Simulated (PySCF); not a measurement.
One reagent, a row of partners

Four-centre ligand exchange: HF meets different compounds of Si. Each row is one chosen step, not always the lowest open to these reactants.

Gas-phase electronic energies, without zero-point energy, by CCSD(T) at an estimated basis limit (MP2 extrapolated from triple and quadruple zeta, plus CCSD(T) − MP2 in triple zeta); PySCF 2.14 with density fitting (its default auxiliary sets; JK sets also for MP2 and CCSD(T)), def2-TZVPP and QZVPP, frozen cores, on PBE0-D4/def2-TZVP structures. Extrapolation: Hartree–Fock as exp(−7.88 √X), correlation as X^−2.97. All energies, in kJ/mol, count from the separated reactants, without counterpoise correction; the start and end structures are the complexes reached by relaxing down from the saddle, and deeper ones may exist. Brackets give SMILES, or, where every atom is bracketed, only which atoms are joined. Steps whose reference was doubtful or whose search ended elsewhere are left out.

| reactants | products | broken | formed | start structure | saddle | end structure | saddle by PBE0-D4/TZ |
| --- | --- | --- | --- | --- | --- | --- | --- |
| CH₇NSi ([CH3][SiH2][NH2]) + HF | CH₅FSi ([CH3][SiH2][F]) + NH₃ | F–H, N–Si | F–Si, H–N | -45.6 | 32.6 | -103.4 | 17.1 |
| SiNH₃F₂ ([NH2][SiH]([F])[F]) + HF | SiHF₃ ([F][SiH]([F])[F]) + NH₃, still joined by a dative N–Si bond | F–H, N–Si | F–Si, H–N | -30.0 | 35.7 | -101.9 | 18.1 |
| SiNH₄Cl ([NH2][SiH2][Cl]) + HF | SiNH₄F ([NH2][SiH2][F]) + HCl | Cl–Si, F–H | Cl–H, F–Si | -21.9 | ? | -57.3 | 83.2 |
| SiH₃BrO ([OH][SiH2][Br]) + HF | SiH₃OF ([OH][SiH2][F]) + HBr | Br–Si, F–H | Br–H, F–Si | -26.7 | 97.6 | -57.1 | 81.0 |
| Si₂H₅Cl ([SiH3][SiH2][Cl]) + HF | Si₂H₅F ([F][SiH2][SiH3]) + HCl | Cl–Si, F–H | Cl–H, F–Si | -15.1 | 111.9 | -39.8 | 96.2 |

(1) Fit a straight line of the saddle against the PBE0-D4 saddle to the 4 complete rows, and use it to predict the missing value.

(2) How do the PBE0-D4 saddles lie against the coupled-cluster estimate?

The T1 diagnostic stays at or below 0.013. The filled d shells of Br are correlated in sets not built for that, so values that involve them are less sure.

For scale, one of the runs: CCSD(T)/def2-TZVPP, 247 basis functions, launched by `OMP_NUM_THREADS=4 python run.py`. Time: 28 min of wall clock on 4 CPU threads of an Intel Xeon; the host was shared. Peak host memory: 5.3 GiB.

Results:

(1) Means: x̄ = 53.1, ȳ = 69.5. Σ(x − x̄)(y − ȳ) = 5123 and Σ(x − x̄)² = 5157, so the slope is 0.993 (correlation 1.00). For x = 83.2: y = 69.5 + 0.993 × (83.2 − (53.1)) = 99.4 kJ/mol. The calculation gives 101.3 kJ/mol, so the line misses by 1.9 kJ/mol.

Above its own start structure that saddle lies 123.1 kJ/mol.

(2) All lower, by 15.5 to 18.1 kJ/mol.
